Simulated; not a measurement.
Po63+, 21 electrons, occupied as [Ar] 3d2.5 4f0.5 (fractional occupations, a model configuration). Calculated with a radial shooting solver on a logarithmic mesh with Libxc functionals: Dirac Kohn-Sham, PBEsol, spin-unpolarised, spherical densities, point nucleus; open shells fill j = l - 1/2 first.

Spin-orbit splittings of the eigenvalues, e(l+1/2) - e(l-1/2), with zeta = 2 splitting/(2l+1) and mean radii in bohr:

| shell | occ. | splitting (eV) | zeta (eV) | <r> j=l-1/2 | <r> j=l+1/2 |
|---|---|---|---|---|---|
| 2p | 6 | 2487 | 1658 | 0.05257 | 0.06155 |
| 3p | 6 | 634.6 | 423.1 | 0.1497 | 0.1638 |
| 3d | 2.5 | 141.6 | 56.64 | 0.1402 | 0.1445 |
| 4p | 0 | 239.2 | 159.4 | 0.2978 | 0.3171 |
| 4f | 0.5 | 20.62 | 5.893 | 0.2660 | 0.2686 |

Run time: the calculation behind this took 0.1 s of wall time on one thread of Arm Neoverse V1. The host was shared with other jobs.
